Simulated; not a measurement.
Consider the cleavage of the Si–Sn bond: `[SiH3][SnH2][SiH3]` + `OC(F)(F)F` → `FC(F)(F)O[SiH3]` + `[SiH3][SnH3]`.

Computed with an electronic-structure code on PBE0-D4/def2-TZVP structures; ΔE is electronic, products minus reactants. CCSD(T)/CBS is the MP2 limit (def2-TZVPP, def2-QZVPP) plus CCSD(T) − MP2 in def2-TZVPP, frozen cores. def2 core potentials past Kr. For Sn outer-core shells are correlated without core-valence functions, which leaves a few kJ/mol of doubt a bond. One conformer a species, not always the lowest.

`[SiH3][SnH2][SiH3]`:

Z-matrix (Å, degrees):
```
Si
Sn 1 2.563
H 1 1.487 2 109.8
H 1 1.487 2 111.0 3 120.3
H 1 1.487 2 109.8 3 -119.3
Si 2 2.563 1 111.1 3 60.0
H 2 1.711 1 109.6 3 -61.3
H 2 1.711 1 109.6 3 -178.7
H 6 1.487 2 109.8 1 59.9
H 6 1.487 2 109.8 1 -59.5
H 6 1.487 2 111.0 1 -179.8
```

`OC(F)(F)F`:

```xyz
6

O     1.021    0.145   -0.356
C    -0.157   -0.104    0.234
F    -0.883    1.009    0.405
F     0.072   -0.643    1.417
F    -0.915   -0.947   -0.480
H     0.863    0.539   -1.220
```

`FC(F)(F)O[SiH3]`:

Z-matrix (Å, degrees):
```
C
F 1 1.345
F 1 1.326 2 107.9
F 1 1.338 2 106.8 3 115.7
O 1 1.328 2 112.1 3 -121.4
Si 5 1.679 1 126.7 2 -39.5
H 6 1.480 5 109.6 1 75.2
H 6 1.481 5 109.5 1 -46.4
H 6 1.476 5 103.9 1 -165.8
```

`[SiH3][SnH3]`:

Cartesian coordinates in Å:
```
Si 0.786 1.044 0.150
Sn -0.744 -0.989 -0.142
H 1.392 1.420 -1.154
H 1.875 0.733 1.113
H 0.007 2.200 0.667
H -2.008 -0.641 -1.236
H -1.440 -1.442 1.350
H 0.132 -2.324 -0.748
```

| species | CCSD(T)/CBS(def2) energy (Eh) |
| --- | --- |
| `[SiH3][SnH2][SiH3]` | -796.97679 |
| `OC(F)(F)F` | -413.21409 |
| `FC(F)(F)O[SiH3]` | -703.52608 |
| `[SiH3][SnH3]` | -506.68362 |

(1) Work out ΔE.

Largest T1 diagnostic among the species: 0.013.

Results:

(1) ΔE = (-703.52608) + (-506.68362) − (-796.97679) − (-413.21409) = -0.01882 Eh = -49.4 kJ/mol.

At CCSD(T), def2-SVP lies +4.5 kJ/mol from the extrapolated value and def2-TZVPP −3.9 kJ/mol. In def2-TZVPP, CCSD(T) changes the Hartree–Fock value by +20.9 kJ/mol (the triples alone add +2.7 kJ/mol) and MP2 changes it by +20.6 kJ/mol.

Wall-clock times of runs on species here (6 to 11 atoms): PBE0-D4/def2-TZVPP single point (4 runs), 1.6 to 4 s each; CCSD(T)/def2-SVP single point (4 runs), 2.5 to 6.5 s each; MP2/def2-QZVPP single point (4 runs), 11 to 20 s each; PBE0-D4/def2-TZVP relaxation (4 runs), 13 to 48 s each; CCSD(T)/def2-TZVPP single point (4 runs), 26 s to 3.4 min each; PBE0-D4/def2-TZVP vibrational analysis (4 runs), 60 s to 2.3 min each. They ran on 2 to 4 threads of Arm Neoverse V1 (where recorded). Some hosts were shared, so the times are rough. The program was a development build.
